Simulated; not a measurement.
Ni16+, configuration [Ne] 3s2.

All-electron calculation, scalar-relativistic Kohn-Sham, LDA (Slater exchange, Perdew-Wang correlation), spin-unpolarised, spherical densities, finite nucleus; Fermi nuclear charge, rms radius 3.7757 fm. Program: a radial shooting solver on a logarithmic mesh with Libxc functionals.

Energy parts (hartree):
part                       energy
total                 -1390.88218
kinetic                1411.86837
electron-nucleus      -3059.48647
Hartree                 300.75564
exchange-correlation    -44.01973

Orbitals (lengths in bohr, moments of r in powers of bohr):
| orbital | occ. | eigenvalue (hartree) | <r^4> |
|---|---|---|---|
| 1s | 2 | -322.1687 | 0.00003996 |
| 2s | 2 | -56.02924 | 0.008156 |
| 2p | 6 | -51.22691 | 0.005977 |
| 3s | 2 | -20.36553 | 0.2736 |

The highest occupied level is 3s at -554.17 eV. The electron density at the nucleus is 1.985e+04 e/bohr^3 (large components only). Summed over all electrons, <r^2> = 1.340 bohr^2, which gives a Langevin (diamagnetic) susceptibility term of -1.06 x 10^-6 cm^3/mol. For comparison, the ionisation energy in NIST's Atomic Spectra Database is 571.1 eV (semi-empirical). In exact Kohn-Sham theory the highest level is minus the ionisation energy, but local and semilocal functionals leave it too shallow, through self-interaction and a potential that decays too fast; potentials with the right tail come closer. The density falls to 0.001 e/bohr^3 at r = 1.42 bohr.

Run time: the calculation behind this took 0.03 s on one thread (processor not recorded).
